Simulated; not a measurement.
One change: `C[Si](C)(C)OBF` becomes `C[Si](C)(C)[Al]([F])[Cl]`.

PBE0-D4/def2-TZVP geometries, multiplicity 1. Each molecule was computed in one conformer, which needn't be the lowest.

```tsv
property	`C[Si](C)(C)OBF`
HOMO energy (B3LYP/def2-TZVPP) / eV	-8.32
LUMO energy (ωB97M-V/def2-TZVPP) / eV	2.06
LUMO energy (PBE0/def2-TZVPP) / eV	0.41
size of the dipole moment (ωB97M-V/def2-TZVPP) / D	1.72
HOMO–LUMO gap (B3LYP/def2-TZVPP) / eV	8.44
HOMO–LUMO gap (ωB97M-V/def2-TZVPP) / eV	12.85
```

Q: What does the change do to each property? (Best estimate.)

A: Computed: 
```
                                          property  `C[Si](C)(C)[Al]([F])[Cl]`  shift
               HOMO energy (B3LYP/def2-TZVPP) / eV                       -7.38   0.94
             LUMO energy (ωB97M-V/def2-TZVPP) / eV                        0.33  -1.73
                LUMO energy (PBE0/def2-TZVPP) / eV                       -1.32  -1.73
size of the dipole moment (ωB97M-V/def2-TZVPP) / D                        3.14   1.42
             HOMO–LUMO gap (B3LYP/def2-TZVPP) / eV                        5.89  -2.55
           HOMO–LUMO gap (ωB97M-V/def2-TZVPP) / eV                        9.87  -2.98
```

With PBE0 the HOMO rises by 0.98 eV and the LUMO falls by 1.73 eV, so the gap narrows by about 2.71 eV. PBE moves the HOMO by 0.72 eV and ωB97M-V by 1.26 eV. Dipoles are sizes alone; their direction can turn.

B3LYP here is the variant with VWN-RPA as its local correlation; programs differ in this.

Positive LUMOs are unbound, so they and the gaps depend on the basis.

Wall-clock times of runs on species here (16 to 17 atoms): PBE0-D4/def2-TZVPP single point (2 runs), 3.9 to 6 s each; B97M-V/def2-TZVPP single point (2 runs), 6 to 6.5 s each; wB97M-V/def2-TZVPP single point (2 runs), 6.5 to 10 s each; PBE0-D4/def2-TZVP relaxation (2 runs), 28 to 87 s each; PBE0-D4/def2-TZVP vibrational analysis, 2.3 min. They ran on one NVIDIA H100 GPU, with 2 threads (processor not recorded). Some GPUs were shared, so the times are rough. The program was a development build.
